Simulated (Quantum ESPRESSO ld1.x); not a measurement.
Q: The mean radii <r> (bohr) of the occupied orbitals of an atom or ion are listed with their occupations. All-electron calculation, non-relativistic Kohn-Sham, LDA (Slater exchange, VWN5 correlation), spin-unpolarised, spherical densities, point nucleus. Program: ld1.x of Quantum ESPRESSO 7.5.

orbital  occ.      <r>
1s          2  0.01740
2s          2  0.07295
2p          6  0.06154
3s          2   0.1824
3p          6   0.1732
3d         10   0.1504
4s          2   0.3911
4p          6   0.3911
4d         10   0.3885
4f         14   0.3771
5s          2   0.7549
5p          1   0.7743

Name the element and its charge.

A: Z = 87, francium, charge +24: Fr24+ in [Kr] 4d10 4f14 5s2 5p1. The 1s radius gives Z: for a bare nucleus <r> = 1.5/Z, 0.01724 bohr for Z = 87, and screening makes it slightly larger (0.01740 here). The occupations add up to 63, and the charge is Z minus that.

The run behind this took 1.4 s (wall time) on one thread (processor not recorded).
